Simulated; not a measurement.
Cl IV, configuration [Ne] 3s1 3p2 4f1 (not the ground configuration). All-electron calculation, Dirac Kohn-Sham, OLYP, spin-unpolarised, spherical densities, finite nucleus; open shells fill j = l - 1/2 first; Fermi nuclear charge, rms radius 3.3654 fm. Program: a radial shooting solver on a logarithmic mesh with Libxc functionals.

Normalised radial functions P(r) = r R(r) (large component), r in bohr:

```
   r/bohr * 3p3/2 (the largest magnitude, 0.889, reaches the edge; | marks zero)
 0.002958                             *
 0.003883                             *
 0.005056                             *
 0.006637                             *
 0.008642                             *
  0.01134                             *
  0.01477                             *
  0.01939                             |*
  0.02525                             |*
  0.03314                             |*
  0.04349                             | *
  0.05664                             |  *
  0.07434                             |    *
   0.0968                             |      *
   0.1271                             |         *
   0.1654                             |           *
   0.2172                             |             *
   0.2828                             |            *
   0.3712                             |         *
   0.4872                             | *
   0.6344                     *       |
   0.8327          *                  |
    1.084   *                         |
    1.423  *                          |
    1.853        *                    |
    2.432                  *          |
    3.167                         *   |
    4.157                            *|
    5.457                             *
    7.106                             *
    9.327                             *
    12.14                             *
```

3p3/2 (empty): eigenvalue -52.737 eV, 1 radial node at r = 0.519 bohr, <r> = 1.45 bohr, 90 % of the charge inside 2.18 bohr.

Cost: the run behind this took 0.09 s (wall time) on one thread (processor not recorded).
